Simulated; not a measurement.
Reactions of C5H10O, SMILES `CCC(=O)CC`.

Isolated molecules relaxed with PBE0-D4/def2-TZVP; ΔE leaves out vibrations. CBS: MP2 limit from def2 TZ/QZ plus the TZ coupled-cluster correction, frozen cores. For Ga outer-core shells are correlated without core-valence functions, which leaves a few kJ/mol of doubt a bond. Scalar relativity is left out up to krypton. Each species was taken in one conformer, which may not be the lowest.

Task: Order these by ΔE at CCSD(T)/CBS, lowest first. (Estimate.)
A. `CCC(=O)CC` + `BN[SiH2]Cl` → `BN(CC)[SiH2]Cl` + `CCC=O`
B. `CCC(=O)CC` + `CC(Cl)Cl` → `CCC(Cl)Cl` + `CCC(C)=O`
C. `CCC(=O)CC` + `N[SiH2][SiH2]N` → `CN[SiH2][SiH2]N` + `CCC(C)=O`
D. `CCC(=O)CC` + `[BH2][AlH][CH3]` → `[BH2][Al]([CH3])[CH2]C` + `CCC=O`
E. `CCC(=O)CC` + `[BH2][GaH][OH]` → `[BH2][GaH][O]CC` + `CCC=O`
F. `CCC(=O)CC` + `NBCN` → `CNBCN` + `CCC(C)=O`

Result: B (+0.1 kJ/mol), D (+10.0 kJ/mol), F (+33.1 kJ/mol), C (+43.3 kJ/mol), A (+59.2 kJ/mol), E (+77.4 kJ/mol).

Largest T1 diagnostic: 0.015, for `[BH2][GaH][OH]`.

Wall times of runs on species here: PBE0-D4/def2-TZVP vibrational analysis (10 runs), 49 s to 2.9 min each. They ran on 2 to 4 threads of various AMD EPYC, Arm Neoverse and Intel Xeon processors (where recorded), plus one NVIDIA H100 GPU for one of the runs. Some shared hosts and GPUs; development build.
